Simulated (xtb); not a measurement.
xtb was given this input:
```
$ xtb mol.xyz --gfn 2 --opt vtight --json

# file mol.xyz
8

Si    -1.22718009     0.19640573     0.05649227
Ge     1.08482734    -0.08544016    -0.02295529
H     -1.78119296    -0.66424940     1.08934926
H     -1.54423970     1.50646913     0.23781094
H     -1.74469242    -0.28985615    -1.23817172
H      1.63424826    -1.41475310    -0.59073093
H      1.86971853     0.92753401    -0.89450133
H      1.83413774    -0.03991259     1.30612945
```

### Question
Predict the total energy at the end of the optimisation from xtb with GFN2-xTB.

### Answer
-6.7074 Eh

### Question
What is the computed dipole moment (GFN2-xTB)?

### Answer
1.26 D

### Question
Predict the HOMO-LUMO gap from GFN2-xTB.

### Answer
5.15 eV
